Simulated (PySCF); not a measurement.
Caution: the restricted solution is unstable towards spin-unrestricted or complex orbitals, so a lower solution exists.

Z-matrix (Å, degrees):
```
Al
H 1 1.5877
H 1 1.5878 2 123.34
Si 1 2.4624 2 118.26 3 175.24
Cl 4 2.1927 1 64.20 2 -87.74
```
Charge 0, multiplicity 1.

Problem. What is the computed total energy, LUMO and HOMO (PBE0-D3(BJ)/def2-TZVP (PySCF))?

Solution. 
The total energy comes out as -992.9426 Ha. The LUMO comes out as -3.37 eV. The HOMO is -6.10 eV.
